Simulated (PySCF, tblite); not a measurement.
Isomers of C5H6O2S2, one GFN2-xTB conformer each. Single-point energies are computed at PBE0/pcSseg-1 (PySCF, gas phase, no added dispersion term), electronic only.

Problem. Rank them by PBE0/pcSseg-1 energy, lowest first (kcal/mol).
A. `[CH3:1][S:2](=[O:3])(=[O:4])[c:5]1[cH:6][cH:7][cH:8][s:9]1` with C1–S2–C5–C6 116°
B. `[CH3:1][S@@:2](=[O:3])[c:4]1[cH:5][s:6][cH:7][c:8]1[OH:9]` with C1–S2–C4–C5 86°, C7–C8–O9–H 172°
C. `[CH3:1][S:2](=[O:3])(=[O:4])[c:5]1[cH:6][cH:7][s:8][cH:9]1` with C1–S2–C5–C6 -81°
D. `[O:1]=[CH:2][O:3][CH:4]=[C:5]1[S:6][CH2:7][CH2:8][S:9]1` with O1–C2–O3–C4 0°, C2–O3–C4–C5 179°, C4–C5–S6–C7 164°, C5–S6–C7–C8 39°, S6–C7–C8–S9 -50°, C7–C8–S9–C5 35°

Solution. D (0.0), B (28.1), C (38.6), A (40.8).

As drawn, the lowest has a C=O bond, a C(=O)–O unit and a C=C bond outside aromatic rings, which the highest lacks; the highest has an aromatic ring and an S=O bond, which the lowest lacks. Neighbours under 2.5 kcal/mol apart (CS(=O)(=O)c1ccsc1 and CS(=O)(=O)c1cccs1) can change places with a better method, another conformer or zero-point energy. GFN2-xTB itself gives, in the same order: 0.0, 7.3, 14.4, 15.9. Both levels put the same isomer lowest; measured from each level's own lowest isomer, the values differ by up to 24.9 kcal/mol (CS(=O)(=O)c1cccs1: 15.9 against 40.8).

Problem. Which frontier levels, dipoles and rotational constants go with these structures?

Solution. 
```tsv
SMILES	HOMO (eV, PBE0/pcSseg-1)	LUMO (eV)	dipole (D)	A, B, C (MHz)
O=COC=C1SCCS1	-6.08	-0.54	4.09	2746, 659.9, 540.5
C[S@@](=O)c1cscc1O	-6.51	-0.96	3.89	2265, 888.6, 717.2
CS(=O)(=O)c1ccsc1	-7.73	-1.28	4.83	2793, 771.9, 706.8
CS(=O)(=O)c1cccs1	-7.70	-1.48	4.94	2484, 922.3, 795.9
```

Problem. What happens when harmonic zero-point energies from GFN2-xTB frequencies are added?

Solution. 
| SMILES | ZPE (kcal/mol) | electronic (kcal/mol) | with ZPE (kcal/mol) |
| --- | --- | --- | --- |
| O=COC=C1SCCS1 | 63.7 | 0.0 | 0.0 |
| C[S@@](=O)c1cscc1O | 63.0 | 28.1 | 27.4 |
| CS(=O)(=O)c1ccsc1 | 63.3 | 38.6 | 38.2 |
| CS(=O)(=O)c1cccs1 | 63.3 | 40.8 | 40.4 |

The zero-point energies span 0.7 kcal/mol. The order is unchanged.

Wall-clock times with 15 atoms in the input, where recorded: PBE0/pcSseg-1 NMR shielding in PySCF (4 runs), 24 to 52 s each. They ran on one thread of AMD EPYC 9R45 or Intel Xeon (where recorded). The times give a sense of scale. Some hosts were shared with other jobs, which can slow a run.
